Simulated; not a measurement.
Reactions of C$_{2}$H$_{8}$BNO, SMILES `BNCOC`.

Computed with an electronic-structure code on PBE0-D4/def2-TZVP structures; ΔE is electronic, products minus reactants. CCSD(T)/CBS adds triple-zeta CCSD(T) − MP2 to the extrapolated MP2 energy (def2 sets, frozen cores). This one scheme is used for every species, atoms too. DFT in def2-TZVPP. No spin–orbit coupling; open shells (•) take unrestricted orbitals. Spin–orbit coupling would lower the free atoms: a little for B, C, O. Elements past krypton have def2 core potentials. For Cd, Te outer-core shells are correlated without core-valence functions, so the limit isn't a true one: a few kJ/mol of doubt a bond, and 10 to 20 or more in all where bonds break to atoms. Each species was taken in one conformer, which may not be the lowest.

```csv
reaction,CCSD(T)/CBS(def2) (kJ/mol)
`BNCOC` → B• + 2 C• + 8 H• + N• + O•,4913
`BNCOC` + `N[SiH2][TeH]` → `B[Te][SiH2]N` + `COCN`,?
`BNCOC` + H₂S → `BNCS` + CH₃OH,-5
`BNCOC` + `CCCO` → `BOCCC` + `COCN`,?
`BNCOC` + `BO[SiH3]` → `BO[SiH2]B` + `COCN`,170
`BNCOC` → `[CH2]` (triplet) + `BNCO`,386
`BNCOC` → `CB(O)CN`,-146
`BNCOC` + `[OH][Cd][F]` → `C[O][Cd][F]` + `BNCO`,19
`BNCOC` + NH₃ → `COCN` + `BN`,2
`BNCOC` → `CBNCO`,?
```

Task: Fill in the missing values. (Best estimate.)

Result: the program gave: `BNCOC` + `N[SiH2][TeH]` → `B[Te][SiH2]N` + `COCN`: +70.0 kJ/mol; `BNCOC` + `CCCO` → `BOCCC` + `COCN`: -6.8 kJ/mol; `BNCOC` → `CBNCO`: -93.7 kJ/mol.

Largest T1 diagnostic: 0.018, for `C[O][Cd][F]`.

Wall-clock times of runs on species here (3 to 14 atoms): PBE0-D4/def2-TZVPP single point (19 runs), 0.25 to 7 s each on 2 to 4 threads; CCSD(T)/def2-TZVPP single point (19 runs), 0.3 s to 4 min each on 2 to 4 threads, plus one NVIDIA H100 GPU for one of the runs. They ran on various AMD EPYC, Arm Neoverse and Intel Xeon processors (where recorded). Some hosts and some GPUs were shared, and the program was a development build.
